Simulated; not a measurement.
`CC[SiH2]S` + `C[O][AlH][CH2]F` → `C[O][AlH][SiH2]S` + `CCCF`  (formal exchange of groups at the Si–C bond)

Computed with an electronic-structure code on PBE0-D4/def2-TZVP structures; ΔE is electronic, products minus reactants. CCSD(T)/CBS adds triple-zeta CCSD(T) − MP2 to the extrapolated MP2 energy (def2 sets, frozen cores). Functionals use def2-TZVPP. B3LYP here is the variant with VWN-RPA as its local correlation; programs differ in this. Each species was taken in one conformer, which may not be the lowest.

```
             level  ΔE (kJ/mol)  difference from CCSD(T)/CBS
            PBE-D4        -18.3                         -7.8
         r2SCAN-D4        -12.2                         -1.7
           PBE0-D4        -18.8                         -8.3
          B3LYP-D4         -7.8                          2.7
           ωB97X-V        -11.4                         -0.9
           ωB97M-V         -2.6                          7.9
            B2PLYP         -7.1                          3.4
               PBE        -18.3                         -7.8
            r2SCAN        -12.3                         -1.8
              PBE0        -18.8                         -8.3
             B3LYP         -7.8                          2.7
     HF/def2-TZVPP        -10.8                         -0.3
    MP2/def2-TZVPP         -5.7                          4.8
SCS-MP2/def2-TZVPP         -6.3                          4.2
   CCSD/def2-TZVPP        -11.9                         -1.4
CCSD(T)/def2-TZVPP        -12.6                         -2.1
     HF/def2-QZVPP         -9.6                          0.9
    MP2/def2-QZVPP         -4.1                          6.4
SCS-MP2/def2-QZVPP         -4.6                          5.9
      HF/CBS(def2)         -9.4                          1.1
     MP2/CBS(def2)         -3.6                          6.9
    CCSD/CBS(def2)         -9.8                          0.7
       CCSD(T)/CBS        -10.5                            0
```

Largest T1 diagnostic among the species: 0.013.

CCSD(T)/CBS has its own doubt, a few kJ/mol and more with outer-core shells, so smaller differences from it don't rank the levels.

Wall-clock times of runs on species here (11 to 12 atoms): PBE-D4/def2-TZVPP single point (4 runs), 1.7 to 4.5 s each; r2SCAN-D4/def2-TZVPP single point (4 runs), 2.6 to 7 s each; B97M-V/def2-TZVPP single point (3 runs), 4 to 11 s each; wB97M-V/def2-TZVPP single point (4 runs), 4.8 to 16 s each; PBE0-D4/def2-TZVP relaxation (4 runs), 10 s to 2.6 min each; PBE0-D4/def2-TZVP vibrational analysis (3 runs), 71 s to 3.9 min each. They ran on 4 threads of various AMD EPYC, Arm Neoverse and Intel Xeon processors. The hosts were shared, and the program was a development build.
